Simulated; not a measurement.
Reactions of CH$_{7}$AlN$_{2}$O (`C[NH][Al]([NH2])[OH]`).

Computed with an electronic-structure code on PBE0-D4/def2-TZVP structures; ΔE is electronic, products minus reactants. CBS: MP2 limit from def2 TZ/QZ plus the TZ coupled-cluster correction, frozen cores. This one scheme is used for every species. DFT in def2-TZVPP. Open shells (•) are unrestricted, without spin–orbit coupling. One conformer a species, not always the lowest.

```
                                                      reaction  ωB97X-V (kJ/mol)  B2PLYP (kJ/mol)  PBE0-D4 (kJ/mol)  CCSD(T)/CBS(def2) (kJ/mol)
       `C[NH][Al]([NH2])[OH]` + H₂ → `[NH2][AlH][OH]` + CH₃NH₂                53               54                52                          60
          `C[NH][Al]([NH2])[OH]` + H₂ → `C[NH][AlH][OH]` + NH₃                56               57                54                          62
`C[NH][Al]([NH2])[OH]` + NH₃ → `[NH2][Al]([NH2])[OH]` + CH₃NH₂                -3               -4                -2                          -2
             `C[NH][Al]([NH2])[OH]` → `[NH2][AlH][OH]` + `C=N`               204              191               211                         201
 `C[NH][Al]([NH2])[OH]` + H₂S → `[NH2][Al]([OH])[SH]` + CH₃NH₂               -32              -31               -37                         -31
          `C[NH][Al]([NH2])[OH]` → `[NH2][Al][OH]`• + `C[NH]`•               424              411               403                         433
```

Largest T1 diagnostic: 0.015, for `[NH2][Al][OH]`•.

Wall times of runs on species here (2 to 12 atoms): PBE0-D4/def2-TZVPP single point (12 runs), 0.05 to 4 s each on 2 to 4 threads; PBE0-D4/def2-TZVP vibrational analysis (11 runs), 0.15 s to 2.7 min each on 2 threads. They ran on various AMD EPYC and Arm Neoverse processors (where recorded). Some hosts were shared with other jobs. The program was a development build.
